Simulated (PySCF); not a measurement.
# Mc¹⁰¹⁺ (moscovium, charge +101): Hartree-Fock from Schrödinger to Dirac-Coulomb-Breit

Occupied: 1s1/2, 2s1/2, 2p1/2, 2p3/2, 3s1/2, 3p1/2. Hartree-Fock calculated with PySCF 2.14 in an uncontracted even-tempered set (15 s from 23 bohr⁻², ratio 2.7; 14 p from 28 bohr⁻², ratio 2.7), Gaussian nucleus throughout. NR is non-relativistic, sf-X2C the spin-free one-electron X2C Hamiltonian, X2C adds the bare one-electron spin-orbit term, X2C-SNSO screens it by Boettger's factors, DC is four-component Dirac-Coulomb, and the Gaunt and Breit terms are added at first order (total energies over the DC spinors, levels after relaxing the spinors in that mean field). QED terms are absent. Levels marked empty are virtual spinors of this ion; the basis has s and p functions only, so 3d, which can lie below the n = 4 levels, is absent.

```csv
Hamiltonian,E (hartree),E − E(DC) (hartree),CPU seconds
X2C,-34752.2973,24.0146,0.23
X2C-SNSO,-34730.0741,46.2377,0.24
DC,-34776.3118,0.0000,10
DC+Gaunt,-34701.0113,75.3005,17
DC+Breit,-34706.9795,69.3324,47
```

```
   level (eV)        X2C   X2C-SNSO         DC   DC+Gaunt   DC+Breit
        1s1/2  -217986.2  -218004.6  -218501.9  -217336.7  -217405.3
        2s1/2   -53765.6   -53771.4   -53874.5   -53711.0   -53727.4
        2p1/2   -53130.4   -52829.7   -52968.0   -52701.2   -52719.2
        2p3/2   -39936.2   -39981.0   -40029.0   -39902.7   -39921.4
        3s1/2   -21218.3   -21220.1   -21245.3   -21203.1   -21208.3
        3p1/2   -20966.0   -20888.1   -20925.5   -20857.3   -20863.8
3p3/2 (empty)   -17125.4   -17138.5   -17150.0   -17117.5   -17124.1
4s1/2 (empty)   -10894.0   -10894.6   -10903.9   -10888.1   -10890.4
```

```tsv
interval (eV)	X2C	X2C-SNSO	DC	DC+Gaunt	DC+Breit
2p3/2 − 2p1/2	13190	12850	12940	12800	12800
```

Weight of the small component: 1s1/2 0.221, 2s1/2 0.0556, 2p1/2 0.0563, 2p3/2 0.0420, 3s1/2 0.0216, 3p1/2 0.0216, 3p3/2 0.0175, 4s1/2 0.0108.

The whole ladder took 77 s of wall time on 1 thread of Neoverse-V1 (shared host), launched as `OMP_NUM_THREADS=1 python relrun3.py TASK.json OUT` (a driver that calls PySCF for each Hamiltonian).
